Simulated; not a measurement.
Input:

Input:
```yaml
crystal:
  periodic: [false, false, false]
  atoms:
    - {symbol: Be, position_ang: [-0.00000000, -0.00000000, -1.30998949]}
    - {symbol: Be, position_ang: [0.00000000, 0.00000000, 1.30998949]}
basis:
  gaussian:
    orbitals: def2-TZVPD
hamiltonian:
  xc: {name: wB97X-V}
output: {forces: true}
```

**Question.** What final total energy does it print?

**Answer.** -29.32518 Eh (wB97X-V/def2-TZVPD). The basis has 44 functions.
